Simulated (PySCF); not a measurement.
## Finite-field polarisability of Sb²⁺ (antimony, charge +2)

[Kr] 4d10 5s2 5p1, 2P determinant. All numbers are calculated (PySCF 2.14, scalar relativity through the core potential, in aug-cc-pVDZ-PP with ECP28MDF (5s4p3d, 32 functions)). Frozen: 4s2 4p6 4d10. Energy changes in a uniform field (μhartree):

```csv
axis,F (au),HF,MP2,CCSD,CCSD(T)
x,0.0034,-97.558,-94.823,-93.193,-93.166
x,0.0068,-390.247,-379.309,-372.790,-372.678
y,0.0035,-102.579,-100.584,-98.895,-98.864
y,0.007,-410.437,-402.463,-395.710,-395.584
```

By symmetry the remaining axis equals x.

(1) Derive α along x at CCSD(T) from the two fields.

(2) And the mean polarisability at each level?

A double-zeta set is small for polarisabilities.

Results:

(1) With ΔE = −αF²/2 − γF⁴/24, α = −(16 ΔE(F) − ΔE(2F))/(6F²) = 16.12 bohr³.

(2) The components xx, yy, zz at CCSD(T) are 16.12, 16.14, 16.12, the third axis being equal by symmetry to one of the two computed. Means: HF 16.83, MP2 16.41, CCSD 16.13, CCSD(T) 16.13 bohr³.
